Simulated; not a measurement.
Q: All-electron calculation, scalar-relativistic Kohn-Sham, r2SCAN, spin-polarised, spherical densities, finite nucleus; open shells are filled with parallel spins first (spin-orbit coupling, left out, can overturn this in heavy ions); meta-GGA in the generalised Kohn-Sham scheme; Fermi nuclear charge, rms radius of each element as measured or else 0.836 A^(1/3) + 0.57 fm. Program: a radial shooting solver on a logarithmic mesh with Libxc functionals. Each species is in its NIST ground configuration. Rank Kr4+, Ar4+, Xe4+, Rn4+, Ne4+ by mean radius of the outermost orbital (bohr), largest first.

A: Rn4+ 2.08, Xe4+ 1.93, Kr4+ 1.59, Ar4+ 1.33, Ne4+ 0.775.

Cost: 10 timed runs behind this needed 0.08 to 0.29 s of wall time each (median 0.17 s), on one thread (processor not recorded).
